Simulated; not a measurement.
`CN[SiH2]OC` + `[O]=[Mo]([OH])([OH])([Cl])[Cl]` → `C[O][Mo](=[O])([OH])([Cl])[Cl]` + `CN[SiH2]O`  (substitution at a C–O bond)

Calculated with an electronic-structure code (gas phase, PBE0-D4/def2-TZVP geometries, no zero-point term in ΔE). CBS: MP2 limit from def2 TZ/QZ plus the TZ coupled-cluster correction, frozen cores. DFT in def2-TZVPP. B3LYP here is the variant with VWN-RPA as its local correlation; programs differ in this. Elements past krypton have def2 core potentials. For Mo outer-core shells are correlated without core-valence functions, which leaves a few kJ/mol of doubt a bond. Each species was taken in one conformer, which may not be the lowest.

| species | B3LYP-D4 energy (Eh) |
| --- | --- |
| `CN[SiH2]OC` | -501.29259 |
| `[O]=[Mo]([OH])([OH])([Cl])[Cl]` | -1215.89058 |
| `C[O][Mo](=[O])([OH])([Cl])[Cl]` | -1255.21625 |
| `CN[SiH2]O` | -461.97704 |

Q: Work out ΔE.

A: ΔE = (-1255.21625) + (-461.97704) − (-501.29259) − (-1215.89058) = -0.01012 Eh = -6.4 kcal/mol. CCSD(T)/CBS gives -6.5 kcal/mol.

Largest T1 diagnostic among the species: 0.024, so the coupled-cluster value is less sure than usual.

In def2-TZVPP, CCSD(T) changes the Hartree–Fock value by −1.8 kcal/mol (the triples alone add −0.8 kcal/mol) and MP2 changes it by −3.0 kcal/mol.

Wall times of runs on species here (8 to 14 atoms): PBE0-D4/def2-TZVPP single point (4 runs), 1.9 to 8 s each on 2 threads, plus one NVIDIA H100 GPU for 2 of the runs; PBE0-D4/def2-TZVP vibrational analysis (2 runs), 1.9 to 2.4 min each on 2 threads, plus one NVIDIA H100 GPU for one of the runs. They ran on AMD EPYC 7R13 or Arm Neoverse V2. The hosts and some GPUs were shared, and the program was a development build.
